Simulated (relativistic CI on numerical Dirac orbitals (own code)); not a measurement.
**Calculated levels, Rg67+**

These numbers are calculated, not measured: Dirac-Coulomb-Breit CI, KLI orbitals optimised for each configuration, model QED (radiative potential, 1s self-energy scaled to tabulated hydrogen-like ionisation energies up to Z = 110 and extrapolated), unscaled Slater integrals (own radial code, finite nucleus).

CI space (outside the closed core [Ar] 3d10): 4s²4p⁶4d⁸, 4s²4p⁶4d⁷4f, 4s²4p⁵4d⁹, 4s²4p⁵4d⁸4f, 4s4p⁶4d⁹, 4s4p⁶4d⁸4f, 4s²4p⁶4d⁷5s, 4s²4p⁶4d⁶4f5s, 4s²4p⁶4d⁷5p, 4s²4p⁵4d⁸5s, 4s²4p⁶4d⁷5f, 4s²4p⁶4d⁶5s5p, 4p⁶4d⁹4f, 4s²4p⁶4d⁷6p, 4s4p⁶4d⁸5p, 4p⁶4d⁹5p, 4p⁶4d¹⁰, 4p⁵4d¹⁰4f, 4p⁶4d⁹5s, 4p⁵4d¹⁰5s, 4p⁵4d⁹4f5s. Double excitations out of closed p, d and f shells are left out; levels of such configurations are missing from the list, as are those of other unlisted configurations, and high levels can miss mixing partners.

The lowest level is 4s²4p⁶4d⁸ ³F4, with 82 % of that term; Hund's rules for 4s²4p⁶4d⁸ give ³F with J = 4, in agreement.

| No. | Configuration | Term | J | E (10³ cm⁻¹) | % | Next component (%) | jj configuration (%) |
| --- | --- | --- | --- | --- | --- | --- | --- |
| 1 | 4s²4p⁶4d⁸ | ³F | 4 | 0.0 | 82 | 17 ¹G | 4d5/2^4 (100) |
| 2 | 4s²4p⁶4d⁸ | ¹D | 2 | 52.9 | 48 | 44 ³P | 4d5/2^4 (100) |
| 3 | 4s²4p⁶4d⁸ | ¹S | 0 | 183.5 | 56 | 44 ³P | 4d5/2^4 (100) |
| 4 | 4s²4p⁶4d⁸ | ³F | 3 | 1160.6 | 100 |  | 4d3/2^3 4d5/2^5 (100) |
| 5 | 4s²4p⁶4d⁸ | ³P | 2 | 1217.7 | 51 | 27 ³F | 4d3/2^3 4d5/2^5 (100) |
| 6 | 4s²4p⁶4d⁸ | ¹G | 4 | 1244.0 | 82 | 17 ³F | 4d3/2^3 4d5/2^5 (100) |
| 7 | 4s²4p⁶4d⁸ | ³P | 1 | 1244.2 | 100 |  | 4d3/2^3 4d5/2^5 (100) |
| 8 | 4s²4p⁶4d⁸ | ³F | 2 | 2365.6 | 65 | 30 ¹D | 4d3/2^2 4d5/2^6 (100) |
| 9 | 4s²4p⁶4d⁸ | ³P | 0 | 2510.4 | 56 | 44 ¹S | 4d3/2^2 4d5/2^6 (100) |
| 10 | 4d⁷(2G)4f | ³G° | 4 | 2980.8 | 29 | 15 ⁵F° | 4d5/2^3 4f5/2 (99) |
| 11 | 4d⁷(4F)4f | ⁵G° | 5 | 3006.5 | 23 | 23 ³H° | 4d5/2^3 4f5/2 (97) |
| 12 | 4d⁷(2G)4f | ³F° | 3 | 3018.8 | 23 | 18 ⁵D° | 4d5/2^3 4f5/2 (99) |
| 13 | 4d⁷(2G)4f | ³P° | 2 | 3021.1 | 26 | 23 ⁵P° | 4d5/2^3 4f5/2 (99) |
| 14 | 4d⁷(4F)4f | ³H° | 6 | 3034.7 | 26 | 22 ³I° | 4d5/2^3 4f5/2 (99) |
| 15 | 4d⁷(2D)4f | ³F° | 2 | 3035.7 | 45 | 24 ³D° | 4d5/2^3 4f5/2 (99) |
| 16 | 4d⁷(4F)4f | ³I° | 7 | 3038.2 | 34 | 21 ³K° | 4d5/2^3 4f5/2 (100) |
| 17 | 4d⁷(2P)4f | ³D° | 1 | 3060.3 | 62 | 12 ⁵D° | 4d5/2^3 4f5/2 (99) |
| 18 | 4d⁷(2P)4f | ³G° | 4 | 3074.6 | 30 | 22 ¹G° | 4d5/2^3 4f5/2 (98) |
| 19 | 4d⁷(2D)4f | ³G° | 3 | 3095.8 | 32 | 28 ³F° | 4d5/2^3 4f5/2 (98) |
| 20 | 4d⁷(2D)4f | ³P° | 0 | 3125.2 | 64 | 28 ⁵D° | 4d5/2^3 4f5/2 (100) |
| 21 | 4d⁷(2D)4f | ³F° | 3 | 3166.3 | 33 | 19 ³G° | 4d5/2^3 4f5/2 (98) |
| 22 | 4d⁷(2D)4f | ³H° | 5 | 3171.7 | 27 | 22 ¹H° | 4d5/2^3 4f5/2 (98) |
| 23 | 4d⁷(2D)4f | ³P° | 1 | 3188.6 | 32 | 31 ³D° | 4d5/2^3 4f5/2 (97) |
| 24 | 4d⁷(2D)4f | ³G° | 4 | 3200.1 | 28 | 23 ³H° | 4d5/2^3 4f5/2 (98) |
| 25 | 4d⁷(2D)4f | ³D° | 2 | 3201.1 | 30 | 25 ³F° | 4d5/2^3 4f5/2 (98) |
| 26 | 4d⁷(2G)4f | ³H° | 6 | 3365.1 | 47 | 29 ⁵G° | 4d5/2^3 4f7/2 (99) |
| 27 | 4d⁷(4F)4f | ⁵I° | 8 | 3376.3 | 51 | 41 ³K° | 4d5/2^3 4f7/2 (100) |
| 28 | 4d⁷(4F)4f | ³D° | 2 | 3401.2 | 33 | 24 ¹D° | 4d5/2^3 4f7/2 (99) |
| 29 | 4d⁷(2G)4f | ³I° | 7 | 3402.1 | 44 | 40 ⁵H° | 4d5/2^3 4f7/2 (99) |
| 30 | 4d⁷(2G)4f | ³D° | 3 | 3427.6 | 32 | 20 ³F° | 4d5/2^3 4f7/2 (94) |
| 31 | 4d⁷(2P)4f | ³G° | 5 | 3446.7 | 51 | 16 ³H° | 4d5/2^3 4f7/2 (98) |
| 32 | 4d⁷(2P)4f | ³F° | 4 | 3474.9 | 42 | 19 ¹G° | 4d5/2^3 4f7/2 (97) |
| 33 | 4d⁷(2D)4f | ³H° | 6 | 3520.2 | 53 | 24 ⁵G° | 4d5/2^3 4f7/2 (99) |
| 34 | 4d⁷(2P)4f | ³D° | 2 | 3534.2 | 26 | 20 ¹D° | 4d5/2^3 4f7/2 (83) |
| 35 | 4d⁷(2D)4f | ³F° | 4 | 3536.4 | 43 | 16 ¹G° | 4d5/2^3 4f7/2 (93) |
| 36 | 4d⁷(2D)4f | ³P° | 2 | 3574.7 | 27 | 24 ¹D° | 4d5/2^3 4f7/2 (99) |
| 37 | 4d⁷(2G)4f | ³F° | 4 | 3577.3 | 29 | 20 ⁵D° | 4d5/2^3 4f7/2 (91) |
| 38 | 4d⁷(4F)4f | ³P° | 1 | 3594.5 | 33 | 23 ³D° | 4d5/2^3 4f7/2 (93) |
| 39 | 4d⁷(2D)4f | ³G° | 5 | 3604.9 | 43 | 22 ⁵F° | 4d5/2^3 4f7/2 (99) |
| 40 | 4d⁷(2D)4f | ³D° | 3 | 3617.5 | 38 | 20 ³F° | 4d5/2^3 4f7/2 (99) |
| 41 | 4d⁷(2D)4f | ³G° | 5 | 3630.3 | 31 | 18 ³H° | 4d5/2^3 4f7/2 (84) |
| 42 | 4d⁷(2D)4f | ³F° | 3 | 3677.9 | 24 | 20 ³D° | 4d5/2^3 4f7/2 (85) |
| 43 | 4d⁷(2D)4f | ³D° | 1 | 3756.0 | 34 | 27 ³P° | 4d5/2^3 4f7/2 (85) |
| 44 | 4s²4p⁵4d⁹ | ³F° | 4 | 3883.1 | 82 | 7 4s²4p⁶4d⁷4f ³F° | 4p3/2^3 4d5/2^5 (82) |
| 45 | 4s²4p⁵4d⁹ | ¹D° | 2 | 3919.5 | 34 | 27 ³P° | 4p3/2^3 4d5/2^5 (68) |
| 46 | 4s²4p⁵4d⁹ | ³D° | 3 | 3941.8 | 48 | 16 4s²4p⁶4d⁷4f ³D° | 4p3/2^3 4d5/2^5 (63) |
| 47 | 4s²4p⁵4d⁹ | ¹P° | 1 | 4042.7 | 38 | 22 ³P° | 4p3/2^3 4d5/2^5 (66) |
| 48 | 4d⁷(4F)4f | ⁵G° | 3 | 4110.9 | 46 | 22 ³G° | 4d3/2^3 4d5/2^4 4f5/2 (97) |
| 49 | 4d⁷(4F)4f | ⁵F° | 2 | 4140.3 | 31 | 18 ⁵G° | 4d3/2^3 4d5/2^4 4f5/2 (99) |
| 50 | 4d⁷(4F)4f | ⁵G° | 4 | 4144.3 | 36 | 20 ⁵H° | 4d3/2^3 4d5/2^4 4f5/2 (97) |
| 51 | 4d⁷(4P)4f | ⁵D° | 1 | 4164.0 | 42 | 21 ³D° | 4d3/2^3 4d5/2^4 4f5/2 (98) |
| 52 | 4d⁷(4P)4f | ⁵D° | 0 | 4173.3 | 67 | 27 ³P° | 4d3/2^3 4d5/2^4 4f5/2 (99) |
| 53 | 4d⁷(4F)4f | ⁵I° | 6 | 4183.3 | 27 | 25 ³H° | 4d3/2^3 4d5/2^4 4f5/2 (100) |
| 54 | 4d⁷(4F)4f | ⁵H° | 5 | 4186.3 | 31 | 18 ³I° | 4d3/2^3 4d5/2^4 4f5/2 (99) |
| 55 | 4d⁷(2H)4f | ¹D° | 2 | 4186.8 | 20 | 15 ³F° | 4d3/2^3 4d5/2^4 4f5/2 (98) |
| 56 | 4d⁷(2F)4f | ³H° | 4 | 4188.6 | 47 | 21 ³G° | 4d3/2^3 4d5/2^4 4f5/2 (99) |
| 57 | 4d⁷(2D)4f | ³F° | 2 | 4190.3 | 21 | 21 ³D° | 4d3/2^3 4d5/2^4 4f5/2 (98) |
| 58 | 4d⁷(2H)4f | ³L° | 7 | 4200.3 | 36 | 26 ³I° | 4d3/2^3 4d5/2^4 4f5/2 (100) |
| 59 | 4d⁷(2D)4f | ³G° | 3 | 4206.3 | 34 | 17 ⁵G° | 4d3/2^3 4d5/2^4 4f5/2 (98) |
| 60 | 4d⁷(2H)4f | ³K° | 6 | 4208.5 | 29 | 26 ³I° | 4d3/2^3 4d5/2^4 4f5/2 (99) |
| 61 | 4d⁷(2H)4f | ³G° | 3 | 4211.7 | 26 | 25 ³F° | 4d3/2^3 4d5/2^4 4f5/2 (99) |
| 62 | 4d⁷(2H)4f | ³L° | 8 | 4213.2 | 51 | 42 ¹L° | 4d3/2^3 4d5/2^4 4f5/2 (100) |
| 63 | 4d⁷(2G)4f | ³I° | 5 | 4215.9 | 39 | 29 ³H° | 4d3/2^3 4d5/2^4 4f5/2 (98) |
| 64 | 4d⁷(4F)4f | ⁵D° | 1 | 4218.2 | 39 | 15 ⁵P° | 4d3/2^3 4d5/2^4 4f5/2 (97) |
| 65 | 4d⁷(4P)4f | ³D° | 3 | 4237.0 | 22 | 22 ³G° | 4d3/2^3 4d5/2^4 4f5/2 (97) |
| 66 | 4d⁷(2D)4f | ³H° | 4 | 4249.6 | 30 | 24 ³F° | 4d3/2^3 4d5/2^4 4f5/2 (98) |
| 67 | 4d⁷(4P)4f | ⁵G° | 2 | 4253.0 | 42 | 33 ³F° | 4d3/2^3 4d5/2^4 4f5/2 (99) |
| 68 | 4d⁷(2H)4f | ³G° | 5 | 4256.4 | 38 | 21 ³H° | 4d3/2^3 4d5/2^4 4f5/2 (98) |
| 69 | 4d⁷(2F)4f | ¹I° | 6 | 4264.6 | 33 | 29 ³I° | 4d3/2^3 4d5/2^4 4f5/2 (99) |
| 70 | 4d⁷(2D)4f | ³G° | 4 | 4268.7 | 27 | 19 ⁵G° | 4d3/2^3 4d5/2^4 4f5/2 (98) |

Energies count from the lowest computed level; ° marks odd parity. Percentages are summed over parent terms; the parents shown are those of the largest component, closed shells are left out there. Filled j subshells are mostly left out of the jj labels.

The mean weight of the leading LS term, summed over parents, in these 70 levels is 41 %, and that of the leading jj configuration (from the same eigenvectors) 96 %, so jj coupling describes them better and the LS labels are nominal.

At this charge energies of transitions that change n are usually good to better than 1 %, and those within a shell (Δn = 0) to a few per cent.

LS names give the leading component of a level, which can be under half, so a name can repeat, a term be missing and a line seem to break the LS rules.

The run behind this took 5 s (wall time) on one thread of AMD EPYC 7R43 (Zen 3). The host was shared with other jobs.
